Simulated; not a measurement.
Cr2+, configuration [Ar] 3d4. Method: scalar-relativistic Kohn-Sham, SCAN, spin-polarised, spherical densities, finite nucleus; open shells are filled with parallel spins first; meta-GGA in the generalised Kohn-Sham scheme; Fermi nuclear charge, rms radius 3.6452 fm; computed with a radial shooting solver on a logarithmic mesh with Libxc functionals.

Local quantities along the radius. ELF = 1/(1 + alpha^2) is the electron localisation function; alpha = (tau - tau_W)/tau_unif compares the Pauli kinetic energy density with that of the uniform gas (summed over spins); 4 pi r^2 rho is in e/bohr; s = |grad rho|/(2 (3 pi^2)^(1/3) rho^(4/3)) is the reduced gradient; -r V(r) is the screened charge that the Kohn-Sham potential of spin up presents (atomic units). tau is taken from the large components.

r (bohr)	ELF	alpha	4 pi r^2 rho	s	-r V(r)
0.003883	1.000	0.01620	1.589	0.4451	23.72
0.004936	1.000	0.01713	2.423	0.4399	23.64
0.006326	1.000	0.01858	3.694	0.4393	23.52
0.008042	1.000	0.02067	5.458	0.4434	23.38
0.01031	0.999	0.02389	7.981	0.4529	23.20
0.01321	0.999	0.02887	11.32	0.4686	22.96
0.01679	0.999	0.03656	15.31	0.4910	22.68
0.02151	0.998	0.05000	19.93	0.5236	22.31
0.02757	0.994	0.07464	24.40	0.5686	21.85
0.03505	0.985	0.1217	27.62	0.6265	21.32
0.04491	0.951	0.2270	28.76	0.7009	20.67
0.05755	0.819	0.4708	27.23	0.7745	19.97
0.07316	0.514	0.9731	24.19	0.7858	18.81
0.09375	0.288	1.574	22.00	0.6296	17.77
0.1192	0.323	1.446	23.22	0.3850	16.65
0.1527	0.581	0.8496	27.74	0.2931	15.69
0.1957	0.791	0.5144	31.38	0.3784	13.95
0.2488	0.835	0.4451	29.14	0.5472	12.53
0.3188	0.680	0.6854	20.72	0.7798	10.58
0.4086	0.227	1.846	12.46	0.8362	9.209
0.5194	0.192	2.052	10.33	0.3507	7.916
0.6656	0.618	0.7858	12.59	0.2306	6.827
0.8529	0.803	0.4947	13.09	0.4247	5.407
1.084	0.773	0.5413	9.739	0.6731	4.407
1.389	0.585	0.8431	5.108	1.022	3.240
1.766	0.299	1.532	2.081	1.515	2.919
2.263	0.099	3.012	0.6591	2.311	2.612
2.9	0.026	6.111	0.1692	3.828	2.426
3.687	0.005	14.86	0.03291	7.396	2.273
4.725	0.000	54.57	0.003548	18.14	2.134

On this mesh the ELF has minima near r = 0.11, 0.46 bohr, which separate the shells, and maxima near 0.25 (0.83), 0.96 (0.80).

Self-consistent cycle (total energy in hartree, residual of the potential): 1: -1048.323136, 4e+00; 2: -1049.661093, 2e+00; 3: -1050.156217, 7e-01; 4: -1050.165160, 3e-01; 5: -1050.170866, 4e-02; 6: -1050.170612, 2e-02; 7: -1050.170717, 3e-03; 8: -1050.170710, 9e-04; 9: -1050.170705, 2e-04; 10: -1050.170706, 1e-04; 11: -1050.170706, 9e-05; 12: -1050.170706, 3e-05; 13: -1050.170706, 4e-06; 14: -1050.170706, 2e-06.

Time and hardware: the calculation behind this took 0.15 s on one thread (processor not recorded).
